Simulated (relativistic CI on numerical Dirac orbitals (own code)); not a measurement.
## Bk²⁵⁺: sensitivity of the levels to the model

Base calculation: Dirac-Coulomb-Breit CI, orbitals from a KLI potential per configuration, model QED (radiative potential, 1s self-energy scaled to tabulated hydrogen-like ionisation energies), unscaled Slater integrals.

Configurations in the expansion (outside the closed core [Kr] 4d10 4f14): 5s2.5p6.5d4, 5s2.5p6.5d3.5f, 5s2.5p5.5d5, 5s2.5p6.5d3.6s, 5s2.5p6.5d3.5g, 5s.5p6.5d5, 5s2.5p5.5d4.5f, 5s2.5p6.5d3.6p, 5s2.5p6.5d2.5f.6s, 5s2.5p5.5d4.5g, 5s.5p6.5d4.5f, 5s2.5p6.5d2.6s.6p, 5s2.5p6.5d3.6d, 5s2.5p5.5d4.6s, 5s2.5p6.5d3.7s, 5s2.5p6.5d3.6f, 5s2.5p6.5d3.7p, 5s2.5p6.5d2.6s2, 5s2.5p6.5d.5f.6s2, 5s2.5p6.5d.5g.6s2, 5s2.5p5.5d2.5f.6s2, 5p6.5d6, 5p5.5d7, 5p5.5d6.5f. Double excitations out of closed p, d and f shells are left out; levels of such configurations are missing from the list, as are those of other unlisted configurations, and high levels can miss mixing partners. These lack a partner that the ground configuration has and come out too high: 5s2.5p5.5d4.5g, 5s2.5p5.5d4.6s.

Variants: (1) configuration mixing switched off; (2) one mean potential for all configurations. Shifts of the energy above 5s2.5p6.5d4 3P_0, in cm⁻¹, for the lowest level and the first level of each name with at least 55 % of one term (blank where a level changes its place among those of its configuration and J or its character, or is not in the variant):

| Level | Base | Δ(1) | Δ(2) |
| --- | --- | --- | --- |
| 5s2.5p6.5d4 3P_0 | 0 | 0 | 0 |
| 5s2.5p6.5d4 5D_1 | 100417 | +969 | -40 |
| 5s2.5p6.5d4 5D_0 | 221778 | +1092 | -80 |
| 5s2.5p6.5d4 3H_5 | 239378 | +4757 | -88 |
| 5s2.5p6.5d4 3G_5 | 365301 | +4617 | -132 |
| 5s2.5p6.5d4 1S_0 | 405610 | +4460 | -128 |
| 5s2.5p6.5d4 1G_4 | 422276 | +1823 | -139 |

At this charge energies of transitions that change n are usually good to better than 1 %, and those within a shell (Δn = 0) to a few per cent. Terms inside the open d or f shell come out 10 to 20 % too wide with unscaled integrals.

Ionisation energy from the two ground configurations alone: base 700.46 eV. The NIST ASD value (theoretical) is 700 eV.

LS names give the leading component of a level, which can be under half, so a name can repeat, a term be missing and a line seem to break the LS rules.

Time and hardware: 3 timed runs behind this took 16 to 18 s of wall time each, on one thread of Intel Xeon Platinum 8223CL (Skylake/Cascade Lake). The hosts were shared with other jobs, which can slow a run.
